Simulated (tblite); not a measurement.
C4H10BBrN2.
SMILES with atom numbers: `[CH3:1][C:2]#[N+:3][B@-:4]([CH3:5])([Br:6])[NH:7][CH3:8]` (hydrogens: H9, H10, H11 on C1; H12, H13, H14 on C5; H15 on N7; H16, H17, H18 on C8)
Bond orders are those of one Lewis drawing.

Computed with GFN2-xTB (tblite), gas phase: L-BFGS steps from a force-field or distance-geometry start until the largest atomic force falls under 0.01 eV/Å.

Step 35: E = -675.9536 eV
```
atom  x, y, z in Å  |  force x, y, z in eV/Å
C1      3.1222    0.1297    0.6179    0.035   0.005  -0.007
C2      1.7430   -0.1089    0.3678    0.012   0.017  -0.009
N3      0.6343   -0.2664    0.1141   -0.021   0.013   0.041
B4     -0.7663   -0.4393   -0.4048   -0.075  -0.042   0.014
C5     -1.1184   -2.0095   -0.4960   -0.007   0.022  -0.006
Br6    -0.3475    0.3046   -2.3846    0.011   0.012   0.002
N7     -1.6867    0.3959    0.3433    0.091   0.040  -0.005
C8     -1.4783    1.8220    0.4699    0.021   0.024   0.009
H9      3.5676   -0.7036    1.1624   -0.041  -0.005  -0.021
H10     3.2299    1.0412    1.2070   -0.003  -0.005  -0.009
H11     3.6354    0.2573   -0.3371    0.007  -0.003   0.012
H12    -2.1113   -2.1482   -0.9158   -0.031  -0.030   0.000
H13    -0.4233   -2.5556   -1.1297    0.034  -0.003  -0.006
H14    -1.1068   -2.4751    0.4878   -0.026   0.005   0.005
H15    -2.6640    0.1567    0.3102    0.028  -0.039  -0.056
H16    -0.4942    1.9980    0.9125   -0.009   0.043  -0.002
H17    -1.5115    2.3522   -0.4944   -0.014  -0.054   0.010
H18    -2.2329    2.2550    1.1246   -0.011   0.000   0.027
```

Step 36: E = -675.9544 eV
```
atom  x, y, z in Å  |  force x, y, z in eV/Å
C1      3.1240    0.1296    0.6165    0.033   0.008  -0.011
C2      1.7448   -0.1104    0.3726   -0.012   0.014  -0.012
N3      0.6353   -0.2691    0.1235   -0.030   0.004   0.026
B4     -0.7642   -0.4407   -0.4002   -0.085  -0.036   0.005
C5     -1.1211   -2.0103   -0.4977    0.006   0.037   0.003
Br6    -0.3371    0.3072   -2.3784    0.012   0.009   0.002
N7     -1.6850    0.3964    0.3445    0.014   0.011   0.010
C8     -1.4803    1.8233    0.4695    0.016   0.011  -0.002
H9      3.5713   -0.7024    1.1591   -0.021  -0.031  -0.001
H10     3.2335    1.0412    1.2034    0.000   0.021   0.012
H11     3.6324    0.2571   -0.3401    0.021  -0.002  -0.015
H12    -2.1144   -2.1458   -0.9200    0.004  -0.028   0.011
H13    -0.4236   -2.5552   -1.1309    0.008   0.002   0.008
H14    -1.1119   -2.4766    0.4864   -0.031   0.001  -0.015
H15    -2.6633    0.1546    0.3113    0.091  -0.019  -0.052
H16    -0.4949    2.0028    0.9087   -0.027   0.043  -0.002
H17    -1.5179    2.3490   -0.4967   -0.008  -0.036   0.008
H18    -2.2364    2.2556    1.1238    0.010  -0.008   0.024
```

Step 37: E = -675.9552 eV
```
atom  x, y, z in Å  |  force x, y, z in eV/Å
C1      3.1263    0.1297    0.6154    0.010   0.009  -0.007
C2      1.7466   -0.1115    0.3765   -0.028   0.012  -0.015
N3      0.6363   -0.2715    0.1319   -0.037  -0.006   0.010
B4     -0.7637   -0.4425   -0.3961   -0.050  -0.007  -0.003
C5     -1.1233   -2.0104   -0.4991    0.006   0.026   0.007
Br6    -0.3307    0.3095   -2.3724    0.016   0.008   0.000
N7     -1.6835    0.3966    0.3462    0.018  -0.002   0.027
C8     -1.4818    1.8243    0.4694   -0.005  -0.007  -0.006
H9      3.5745   -0.7019    1.1563   -0.005  -0.045   0.012
H10     3.2371    1.0415    1.2007    0.003   0.033   0.024
H11     3.6308    0.2570   -0.3424    0.034  -0.001  -0.039
H12    -2.1168   -2.1434   -0.9235    0.032  -0.027   0.016
H13    -0.4238   -2.5551   -1.1318   -0.016   0.011   0.023
H14    -1.1169   -2.4775    0.4849   -0.031  -0.006  -0.026
H15    -2.6607    0.1533    0.3090    0.057  -0.016  -0.043
H16    -0.4959    2.0076    0.9052   -0.027   0.042   0.003
H17    -1.5238    2.3448   -0.4987   -0.003  -0.009  -0.003
H18    -2.2392    2.2558    1.1235    0.027  -0.014   0.018
```

**Question.** Estimate the geometry and energy of step 38. (The exact step hangs on the optimiser's Hessian estimate; all steps are aligned on step 37, rigid shifts and turns removed.)

**Answer.** E = -675.9559 eV, largest force 0.053 eV/Å
```
atom  x, y, z in Å  |  force x, y, z in eV/Å
C1      3.1285    0.1301    0.6138   -0.017   0.006  -0.006
C2      1.7476   -0.1121    0.3800   -0.036   0.011  -0.015
N3      0.6363   -0.2744    0.1406   -0.019  -0.011  -0.002
B4     -0.7639   -0.4446   -0.3916    0.009   0.025  -0.013
C5     -1.1251   -2.0103   -0.5001   -0.001   0.004   0.009
Br6    -0.3218    0.3126   -2.3662    0.014   0.004  -0.001
N7     -1.6810    0.3970    0.3486   -0.010  -0.019   0.038
C8     -1.4833    1.8254    0.4689   -0.020  -0.016  -0.005
H9      3.5764   -0.7026    1.1533    0.006  -0.038   0.014
H10     3.2403    1.0425    1.1982    0.008   0.025   0.024
H11     3.6291    0.2567   -0.3460    0.036  -0.001  -0.039
H12    -2.1182   -2.1414   -0.9269    0.041  -0.026   0.013
H13    -0.4245   -2.5556   -1.1320   -0.027   0.022   0.031
H14    -1.1226   -2.4795    0.4828   -0.029  -0.010  -0.024
H15    -2.6571    0.1516    0.3070    0.031  -0.009  -0.030
H16    -0.4976    2.0140    0.9017   -0.020   0.037   0.008
H17    -1.5301    2.3413   -0.5005    0.000   0.012  -0.017
H18    -2.2418    2.2555    1.1232    0.035  -0.017   0.016
```

The energy changes by -0.0008 eV. The first-order estimate −F·Δx gives -0.0011 eV and the mean of the old and new forces, exact on a quadratic surface, -0.0008 eV. The step makes an angle of 74° with the force vector and moves no atom by more than 0.011 Å.

What follows is the cost of the whole relaxation. On one thread of an Arm Neoverse N1, no GPU, shared host, this took 1.1 s wall.
